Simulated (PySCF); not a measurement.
**Telling isomers of C2H7F3OSi2 apart by NMR**

[PySCF: GIAO PBE0/pcSseg-1 shieldings; structure optimised with GFN2-xTB; single conformer; gas phase; averaged over atoms made equivalent by symmetry, fast rotation or ring inversion; no relativistic terms]

Scale: $^{1}$H (31.72 ppm), $^{13}$C (186.93 ppm) vs TMS (reference shieldings calculated alike). Splittings of carbon signals by F and P are missing where no couplings were computed. Where no couplings were computed, multiplicities follow the n + 1 count of equivalent neighbours, and m marks all less simple cases (inequivalent or close neighbours, rings, F or P nearby). Shifts are as computed. Against solution values, carbons near 30 ppm lie about +3 ppm off and those near 130 ppm about +5 ppm. Of 1211 compounds with measured shifts, 218 miss one by over three times the rms of a fit or turn the order of signals round; such compounds aren't used in these exercises.

(1) Tabulate the signals of `CO[SiH2][SiH2]C(F)(F)F`, `F[Si](F)(F)OCC[SiH3]`, `FC(F)(F)[SiH2]OC[SiH3]`, `FC(F)(F)CO[SiH2][SiH3]` and their relative energies.

(2) What is the quickest way to tell FC(F)(F)[SiH2]OC[SiH3] from FC(F)(F)CO[SiH2][SiH3]?

(3) What is the quickest way to tell CO[SiH2][SiH2]C(F)(F)F from FC(F)(F)CO[SiH2][SiH3]?

(4) What is the quickest way to tell F[Si](F)(F)OCC[SiH3] from FC(F)(F)[SiH2]OC[SiH3]?

## Answers

(1) 
| SMILES | carbon types | δC | δH | E rel. (kcal/mol) |
| --- | --- | --- | --- | --- |
| CO[SiH2][SiH2]C(F)(F)F | 1×C 1×CH3 | 141.8, 56.2 | 5.46 (t, 2H), 4.18 (m, 2H), 3.69 (s, 3H) | 130.3 |
| F[Si](F)(F)OCC[SiH3] | 2×CH2 | 67.0, 15.6 | 4.24 (t, 2H), 3.80 (t, 3H), 1.39 (m, 2H) | 0.0 |
| FC(F)(F)[SiH2]OC[SiH3] | 1×C 1×CH2 | 136.9, 54.7 | 4.82 (m, 2H), 4.13 (q, 2H), 3.97 (t, 3H) | 134.3 |
| FC(F)(F)CO[SiH2][SiH3] | 1×C 1×CH2 | 134.2, 69.4 | 5.43 (q, 2H), 4.06 (m, 2H), 3.46 (t, 3H) | 124.9 |

Energies are electronic energies at PBE0/pcSseg-1 on these geometries, without zero-point or thermal terms, each for the one conformer computed, which needn't be the lowest.

(2) Both give the same number of carbon signals, with the same numbers of each carbon type, so the positions decide. The first has an sp3 CH2 bonded to O and Si at 54.7 ppm, the second an sp3 CH2 bonded to O at 69.4 ppm. Their most deshielded carbons lie at 136.9 and 134.2 ppm. In the proton spectra the most deshielded non-exchanging signals are 4.82 (m, 2H) and 5.43 (q, 2H).

(3) Both give the same number of carbon signals, but DEPT or the intensities differ. The first has a methyl carbon bonded to O (CH3) at 56.2 ppm, the second an sp3 CH2 bonded to O at 69.4 ppm. Their most deshielded carbons lie at 141.8 and 134.2 ppm.

(4) Both give the same number of carbon signals, but DEPT or the intensities differ. The first has an sp3 CH2 bonded to Si at 15.6 ppm, the second a CF3 carbon (C) at 136.9 ppm. Their most deshielded carbons lie at 67.0 and 136.9 ppm. In the proton spectra the most deshielded non-exchanging signals are 4.24 (t, 2H) and 4.82 (m, 2H).

Run times: 4 timed runs behind this (PBE0/pcSseg-1 NMR shielding; inputs of 15 atoms) took 19 to 48 s of wall time each, on one thread of various Arm Neoverse and Intel Xeon processors. The hosts were shared, so the times are rough.
